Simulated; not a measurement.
All-electron atom: Fr13+ in [Xe] 4f14 5d6 (the NIST ground configuration).

Method: scalar-relativistic Kohn-Sham, LB94 model potential, spin-polarised, spherical densities, finite nucleus; open shells are filled with parallel spins first (spin-orbit coupling, left out, can overturn this in heavy ions); Fermi nuclear charge, rms radius 5.6951 fm; computed with a radial shooting solver on a logarithmic mesh with Libxc functionals.

Energy parts (eV):
| part | energy |
|---|---|
| kinetic | 759366.41 |
| electron-nucleus | -1638767.25 |
| Hartree | 232356.51 |
(The LB94 potential has no energy functional, so no total or exchange-correlation energy is given.)

Orbitals (lengths in bohr, moments of r in powers of bohr; r(90%) holds 90 % of the orbital's charge):
orbital,occ.,eigenvalue (eV),r(90%),<r^2>,<r^4>,<1/r>
1s up,1,-101867.3,0.0272,0.0003048,2.609e-07,111.5
1s down,1,-101867.4,0.0272,0.0003048,2.609e-07,111.5
2s up,1,-18854.03,0.0968,0.004585,0.00003664,26.24
2s down,1,-18853.79,0.0968,0.004584,0.00003664,26.24
2p up,3,-15987.98,0.0933,0.003990,0.00003169,22.54
2p down,3,-15987.81,0.0933,0.003990,0.00003168,22.55
3s up,1,-4837.279,0.235,0.02938,0.001299,9.704
3s down,1,-4837.008,0.235,0.02938,0.001299,9.703
3p up,3,-4029.133,0.244,0.03088,0.001490,8.654
3p down,3,-4028.852,0.244,0.03088,0.001490,8.653
3d up,5,-3264.779,0.229,0.02561,0.001144,8.084
3d down,5,-3264.273,0.229,0.02562,0.001144,8.083
4s up,1,-1348.194,0.501,0.1381,0.02732,4.204
4s down,1,-1347.494,0.501,0.1383,0.02738,4.203
4p up,3,-1084.213,0.541,0.1592,0.03698,3.747
4p down,3,-1083.691,0.541,0.1594,0.03708,3.744
4d up,5,-796.9271,0.577,0.1749,0.04727,3.389
4d down,5,-796.5590,0.578,0.1753,0.04743,3.386
4f up,7,-484.8564,0.612,0.1815,0.05980,3.045
4f down,7,-484.6481,0.613,0.1818,0.05990,3.043
5s up,1,-449.7086,1.04,0.6007,0.5037,1.893
5s down,1,-449.6279,1.03,0.5966,0.4967,1.902
5p up,3,-367.8621,1.16,0.7478,0.7870,1.653
5p down,3,-367.1016,1.15,0.7418,0.7749,1.664
5d up,5,-275.4680,1.35,0.9976,1.430,1.395
5d down,1,-273.9891,1.35,0.9893,1.410,1.406
6s up,0,-217.5007,1.92,2.132,6.076,0.9750
6s down,0,-215.6141,1.92,2.139,6.119,0.9712
6p up,0,-187.5908,2.13,2.613,9.159,0.8773
6p down,0,-185.9611,2.13,2.626,9.249,0.8730

The highest occupied level is 5d down at -273.99 eV. The electron density at the nucleus is 4.463e+06 e/bohr^3 (large components only). Spin moment in Bohr magnetons: 4. For comparison, the ionisation energy in NIST's Atomic Spectra Database is 269 eV (theoretical). In exact Kohn-Sham theory the highest level is minus the ionisation energy, but local and semilocal functionals leave it too shallow, through self-interaction and a potential that decays too fast; potentials with the right tail come closer.

Time and hardware: the calculation behind this took 0.38 s of wall time on one thread (processor not recorded).
